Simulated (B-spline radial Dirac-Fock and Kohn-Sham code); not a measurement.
# Core and valence levels of Rn⁸⁵⁺

System: radon as Rn⁸⁵⁺, configuration 1s1; nuclear rms radius 5.6915 fm (A = 222).

The run's input, task.json:

```json
{"items": [{
  "Z": 86,
  "q": 85,
  "cfg": [[1, 0, 1]],
  "A": 222,
  "rrms": 5.6915,
  "do": ["binding"]
}]}
```

Launch: `python xray_run.py task.json out`

Calculated with a radial atomic solver, using Dirac-Fock energy differences between relaxed states, corrected for Breit and QED terms. Correlation energy is missing from these numbers. Energies are counted from the vacuum level.

All terms are in eV, carry their sign (relaxation lowers the binding energy) and add up to the binding energy; ⟨r⟩ is the mean radius of the orbital in the initial state.

| subshell | −ε (Koopmans) | relaxation | Gaunt | retardation | self-energy | vacuum polarisation | binding energy | ⟨r⟩ (bohr) |
| --- | --- | --- | --- | --- | --- | --- | --- | --- |
| K | 113051.5 | 0.00 | 0.00 | 0.00 | -271.77 | 61.73 | 112841.5 | 0.015 |

For the deepest level, K (1s), the Breit terms make up 0.000 % of the binding energy, QED -0.186 % and orbital relaxation 0.000 %.

Going to the tabulated ground configuration of the next ion removes an electron from K (1s), computed at 112841.5 eV. NIST lists 112842.2 ± 0.7 eV as the ionisation energy of this species (theoretical), +0.72 eV from the computed value.
